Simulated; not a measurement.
Reactions of CH₆OSSn, SMILES `O[CH2][SnH2][SH]`.

Program: an electronic-structure code. Geometries: PBE0-D4/def2-TZVP. ΔE: electronic, gas phase. CCSD(T)/CBS is the MP2 limit (def2-TZVPP, def2-QZVPP) plus CCSD(T) − MP2 in def2-TZVPP, frozen cores. This one scheme is used for every species. def2 core potentials past Kr. For Ge, Sn outer-core shells are correlated without core-valence functions, which leaves a few kJ/mol of doubt a bond. Scalar relativity is left out up to krypton. Each species was taken in one conformer, which may not be the lowest.

Q: Order these by ΔE at CCSD(T)/CBS, lowest first. (Estimate.)
A. `O[CH2][SnH2][SH]` + `[OH][GeH]([Cl])[Cl]` → `O[CH2][SnH2][OH]` + `[SH][GeH]([Cl])[Cl]`
B. `O[CH2][SnH2][SH]` + `CC[SiH3]` → `[SiH3][CH2][SnH2][SH]` + `CCO`
C. `O[CH2][SnH2][SH]` + `[OH][GeH3]` → `[OH][SnH2][SH]` + `O[CH2][GeH3]`
D. `O[CH2][SnH2][SH]` + `CF` → `F[CH2][SnH2][SH]` + CH₃OH
E. `O[CH2][SnH2][SH]` + `[OH][SnH3]` → `OC[O][SnH3]` + `[SH][SnH3]`
F. `O[CH2][SnH2][SH]` + `FC[SiH2]S` → `[F][SnH2][SH]` + `OCC[SiH2]S`
G. `O[CH2][SnH2][SH]` + `C[SiH2]B(F)S` → `C[SiH2][SnH2][SH]` + `OCB(F)S`

A: F (-168.6 kJ/mol), G (-70.6 kJ/mol), B (-41.3 kJ/mol), C (-3.1 kJ/mol), D (+12.3 kJ/mol), E (+32.5 kJ/mol), A (+42.8 kJ/mol).

Largest T1 diagnostic: 0.014, for `[OH][SnH3]`.

Wall-clock times of runs on species here: CCSD(T)/def2-TZVPP single point (22 runs), 1.5 s to 5.4 min each. They ran on 2 to 4 threads of various AMD EPYC, Arm Neoverse and Intel Xeon processors (where recorded), plus one NVIDIA H100 GPU for 2 of the runs. Some shared hosts and GPUs; development build.
